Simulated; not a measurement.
Ti(C5H4CCH)Cl3 (C7H5Cl3Ti) was relaxed with PBE0-D4 (def2-SVP) in these states: charge +1 doublet, neutral singlet. The geometries follow in no particular order.

A:

```xyz
16

Ti   -0.4781   -0.9625   -1.0846
C    -0.0026    0.7714    0.5310
C    -0.8345    1.8780    0.5636
C    -1.5663    2.8626    0.5965
C     1.1867    0.6162   -0.2918
C     1.7214   -0.6310   -0.0146
C     0.8659   -1.3028    0.9567
C    -0.1891   -0.4646    1.2757
H    -2.2134    3.7283    0.6221
H     1.5841    1.3716   -0.9682
H     2.6291   -1.0536   -0.4477
H     1.0373   -2.3034    1.3562
H    -1.0009   -0.6581    1.9754
Cl   -2.5282   -1.3333   -0.5341
Cl    0.3616   -2.8390   -1.7227
Cl   -0.5730    0.3204   -2.8135
```

B:

Cartesian coordinates in Å:
```
Ti -0.685 -1.235 0.187
C 0.163 0.933 -0.083
C -0.746 2.019 -0.004
C -1.512 2.956 0.058
C 0.496 0.195 -1.259
C 1.368 -0.846 -0.888
C 1.591 -0.761 0.513
C 0.860 0.336 1.010
H -2.199 3.781 0.117
H 0.096 0.386 -2.252
H 1.760 -1.617 -1.548
H 2.182 -1.456 1.106
H 0.787 0.653 2.047
Cl -1.670 -0.941 2.131
Cl -0.181 -3.378 0.146
Cl -2.309 -1.025 -1.280
```

Judge from the bond lengths which geometry belongs to which state (an estimate).

A is the charge +1 doublet (Ti1–C7 2.468 Å, Ti1–C6 2.468 Å, Ti1–C8 2.430 Å); B is the neutral singlet (Ti1–C7 2.347 Å, Ti1–C6 2.349 Å, Ti1–C8 2.352 Å).

Timing: of two timed runs behind this (PBE0-D4/def2-SVP relaxation; inputs of 16 atoms), the shorter took 57 s of wall time and the longer 73 s, on 4 threads of Arm Neoverse V2. Launch command: `dft run in.yaml --threads 4 --pin off --events-out ev --progress --plain --max-ram 6963MiB`. The hosts were shared with other jobs. The program was a development build.
